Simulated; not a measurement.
System: CdI, charge 0, multiplicity 2. SMILES of the parent species: [Cd][I]
Geometry: optimised at B3LYP-D3(BJ)/def2-TZVP.

Wanted: atomisation energy, in kcal/mol. Conventions: atomisation electronic, to ground-state atoms; spin-orbit terms left out; open shells spin-unrestricted; def2 sets with scalar-relativistic core potentials past Kr; LANL2DZ with its own core potentials from Na on. Ab initio and DFT rows: single points at B3LYP-D3(BJ) geometries. The spin state of an ion or metal species was assumed, not searched.

| species | coefficient | E at B3LYP/LANL2DZ, Eh | E at PBE/def2-TZVPD, Eh |
|---|---|---|---|
| [Cd][I] as doublet, charge 0 | -1 | -59.47968 | -465.49959 |
| Cd atom | +1 | -48.07965 | -167.78889 |
| I atom | +1 | -11.36262 | -297.66560 |

 1 Eh = 627.5095 kcal/mol.

Problem. Work the quantity out at each level.

Solution. 
- B3LYP/LANL2DZ: the sum of coefficient times E is 0.03741 Eh, or 23.48 kcal/mol. Result: 23.5 kcal/mol.
- PBE/def2-TZVPD: the sum of coefficient times E is 0.04510 Eh, or 28.30 kcal/mol. Result: 28.3 kcal/mol.
